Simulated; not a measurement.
Cu(PH3)(SeMe) (CH₆CuPSe), 10 atoms. Hardware: 4 threads of Intel Xeon Platinum 8259CL on a shared host.

The 6-31G sets use Cartesian d functions. Correlated methods freeze 24 core orbitals; core or outer-core shells of Se are correlated, in sets that lack core-valence functions.

Q: How many basis functions does each of these runs have, and roughly what does it cost? LC-ωPBE/def2-TZVP, charge 0 triplet, energy, from earlier orbitals; PBE-D4/def2-TZVP, charge 0 singlet, energy, from earlier orbitals; PBE0-D4/def2-SVP, charge 0 singlet, energy with a search over starts; PBE-D4/def2-TZVP, charge 0 triplet, energy, from earlier orbitals; ωB97M-V/def2-TZVP, charge 0 triplet, energy, from earlier orbitals; r2SCAN-D4/def2-TZVP, charge 1 doublet at the geometry of the charge 0 singlet, energy, from earlier orbitals; B3LYP-D4/6-31G, charge 0 triplet, energy; ωB97M-V/def2-TZVP, charge 0 singlet, energy, from earlier orbitals; RPA@PBE/def2-TZVP, charge 0 triplet, energy, from earlier orbitals; PBE-D4/def2-TZVP, charge 1 doublet at the geometry of the charge 0 singlet, energy, from earlier orbitals; r2SCAN-D4/def2-SVP, charge 0 triplet, relaxation, 28 steps; B3LYP-D4/6-31G, charge 0 singlet, energy.

A: Other jobs shared the machine, so times can vary by a factor of up to 3. A dash marks memory too small to be measured apart from the calling script's.

```tsv
run	functions	fitting or Cholesky vectors	wall time	peak host memory (GiB)
B3LYP-D4/6-31G, charge 0 singlet, energy	92	992	1.8 s	–
PBE-D4/def2-TZVP, charge 0 singlet, energy, from earlier orbitals	197	1554	2.1 s	–
PBE0-D4/def2-SVP, charge 0 singlet, energy with a search over starts	125	1275	2.6 s	–
B3LYP-D4/6-31G, charge 0 triplet, energy	92	991	4.1 s	–
PBE-D4/def2-TZVP, charge 0 triplet, energy, from earlier orbitals	197	1554	4.3 s	–
PBE-D4/def2-TZVP, charge 1 doublet at the geometry of the charge 0 singlet, energy, from earlier orbitals	197	1554	4.9 s	–
RPA@PBE/def2-TZVP, charge 0 triplet, energy, from earlier orbitals	197	1506	7 s	0.6
ωB97M-V/def2-TZVP, charge 0 singlet, energy, from earlier orbitals	197	1640	9.5 s	0.88
r2SCAN-D4/def2-TZVP, charge 1 doublet at the geometry of the charge 0 singlet, energy, from earlier orbitals	197	1554	11 s	–
LC-ωPBE/def2-TZVP, charge 0 triplet, energy, from earlier orbitals	197	1554	14 s	0.95
ωB97M-V/def2-TZVP, charge 0 triplet, energy, from earlier orbitals	197	1640	63 s	1.3
r2SCAN-D4/def2-SVP, charge 0 triplet, relaxation, 28 steps	125	1443	1.8 min	–
```
